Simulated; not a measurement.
Question: Charge is removed step by step from the 4s1/2 level of the ruthenium ion Ru5+, starting from [Kr] 4d3. Method: Dirac Kohn-Sham, PBE, spin-unpolarised, spherical densities, finite nucleus; open shells fill j = l - 1/2 first; Fermi nuclear charge, rms radius 4.4809 fm; computed with a radial shooting solver on a logarithmic mesh with Libxc functionals. At the starting occupation the eigenvalue is -144.12 eV. Estimate the energy to remove one whole electron from this level, the eigenvalue at the end, and how far E(n) bends from a straight line.

Answer: Delta-SCF 154.26 eV; final eigenvalue -164.51 eV; the deviation from the straight line is -2.549 eV at 0.5 electron removed, the largest on the grid computed. Slater's transition state (half an electron removed) gives 154.22 eV. Integrating minus the eigenvalue over the occupation (Janak's theorem) gives 154.26 eV. The mean slope of the eigenvalue, de/dn, is 20.4 eV per electron.

Run times: 11 timed runs behind this needed 0.12 to 0.13 s of wall time each (median 0.13 s), on one thread (processor not recorded).
